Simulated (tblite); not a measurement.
Level: GFN2-xTB in tblite, geometry and Hessian alike; calculated harmonic values, unscaled, isolated species. Errors from tens to a few hundred cm⁻¹ against measured bands are possible. Modes of hydrogen on silicon can be 10 to 20 % off. One conformer each. Open shells enter through the occupations alone, without spin polarisation, and single modes of such species can be off by tens of per cent. Thermal functions are those of the rigid rotor and harmonic oscillator, without mixing of conformers.

**Question.** Order these by their heat capacity Cp at 200 K, highest first (J/(mol K)).
A. `C[C@H](OC)CS(=O)(Cl)=O`
B. `[O+]=CO[C@@H]1CC[C@H]2O[C@@H]12` [radical]
C. `CS[SiH2]OC(C)(C)C`
D. `C=C[C@@H]1OC[C@@H]1C(=O)O`
E. `CC(C)CC(F)(F)S(=O)(=O)Cl`

**Answer.** E (156.8), C (146.7), A (133.1), D (103.5), B (90.9).

| SMILES | atoms | mass (u) | symmetry number | modes under 300 cm⁻¹ | ZPE (kJ/mol) | S translation (J/(mol K)) | S rotation | S vibration | S spin | S | Cp |
| --- | --- | --- | --- | --- | --- | --- | --- | --- | --- | --- | --- |
| CC(C)CC(F)(F)S(=O)(=O)Cl | 20 | 206.00 | 1 | 12 | 375.0 | 167.0 | 124.2 | 113.6 | 0.0 | 404.7 | 156.8 |
| CS[SiH2]OC(C)(C)C | 22 | 150.05 | 1 | 10 | 472.2 | 163.1 | 120.1 | 117.1 | 0.0 | 400.2 | 146.7 |
| CO[C@@H](C)CS(=O)(=O)Cl | 18 | 172.00 | 1 | 9 | 351.9 | 164.8 | 120.1 | 85.1 | 0.0 | 369.9 | 133.1 |
| C=C[C@@H]1OC[C@@H]1C(=O)O | 17 | 128.05 | 1 | 6 | 342.3 | 161.1 | 115.2 | 74.2 | 0.0 | 350.5 | 103.5 |
| [O+]=CO[C@@H]1CC[C@H]2O[C@@H]12 | 17 | 128.05 | 1 | 3 | 338.8 | 161.1 | 114.5 | 50.1 | 5.8 | 331.4 | 90.9 |

Entropies and Cp are for 200 K and 1 bar.

Run times: 4 of the runs behind this (GFN2-xTB harmonic vibrations; inputs of 17 to 22 atoms) took 0.81 to 1.9 s of wall time each, on one thread of various Arm Neoverse and Intel Xeon processors. The hosts were shared, so the times are rough.
